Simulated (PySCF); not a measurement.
Intended: C3H9O, charge +1, singlet, at a GFN2-xTB geometry, SVWN5/def2-SV(P) (PySCF).

Here is a job for PySCF.
```python
from pyscf import gto, scf, dft

mol = gto.Mole()
mol.atom = '''
O     0.05586026   -0.68329506    0.10783272
C    -0.01267142    0.78735284    0.04115579
C     1.38355249   -1.24026318   -0.03569941
C    -1.46605047    1.19333821   -0.02607106
H     0.46194579    1.14755225    0.95586541
H     0.54921487    1.13949274   -0.82841198
H     1.30407869   -2.32340103    0.04514691
H     1.83952611   -0.96559385
H     1.99255470   -0.86591714    0.78630868
H    -1.93476522    0.85317512   -0.94730704
H    -2.01811662    0.80424113    0.82553218
H    -1.53452893    2.27727882   -0.00067742
H    -0.53577495   -1.04303488   -0.58776898
'''
mol.basis = 'def2-sv(p)'
mol.charge = 1
mol.spin = 0
mol.verbose = 4
mol.build()

mf = dft.RKS(mol)
mf.xc = 'lda,vwn'
mf.kernel()
```

What the program printed (banner, timings and long lists left out):

```
Traceback (most recent call last):
  File "input.py", line 23, in <module>
  File "site-packages/pyscf/gto/mole.py", line 2558, in build
  File "site-packages/pyscf/gto/mole.py", line 394, in format_atom
  File "site-packages/pyscf/gto/mole.py", line 394, in <listcomp>
  File "site-packages/pyscf/gto/mole.py", line 372, in str2atm
ValueError: Coordinates error in H     1.83952611   -0.96559385
```

Find the mistake and give the fix.

The z coordinate of atom 8 was lost. The program stops before any SCF cycle: `ValueError: Coordinates error in H     1.83952611   -0.96559385`. Mend: give three coordinates.
```diff
 mol.atom = '''
-O     0.05586026   -0.68329506    0.10783272
-C    -0.01267142    0.78735284    0.04115579
-C     1.38355249   -1.24026318   -0.03569941
-C    -1.46605047    1.19333821   -0.02607106
-H     0.46194579    1.14755225    0.95586541
-H     0.54921487    1.13949274   -0.82841198
-H     1.30407869   -2.32340103    0.04514691
-H     1.83952611   -0.96559385
-H     1.99255470   -0.86591714    0.78630868
-H    -1.93476522    0.85317512   -0.94730704
-H    -2.01811662    0.80424113    0.82553218
-H    -1.53452893    2.27727882   -0.00067742
-H    -0.53577495   -1.04303488   -0.58776898
+    O     0.055860   -0.683295    0.107833
+    C    -0.012671    0.787353    0.041156
+    C     1.383552   -1.240263   -0.035699
+    C    -1.466050    1.193338   -0.026071
+    H     0.461946    1.147552    0.955865
+    H     0.549215    1.139493   -0.828412
+    H     1.304079   -2.323401    0.045147
+    H     1.839526   -0.965594   -0.987662
+    H     1.992555   -0.865917    0.786309
+    H    -1.934765    0.853175   -0.947307
+    H    -2.018117    0.804241    0.825532
+    H    -1.534529    2.277279   -0.000677
+    H    -0.535775   -1.043035   -0.587769
 '''
```
The mended run converges to -192.79963 Eh.
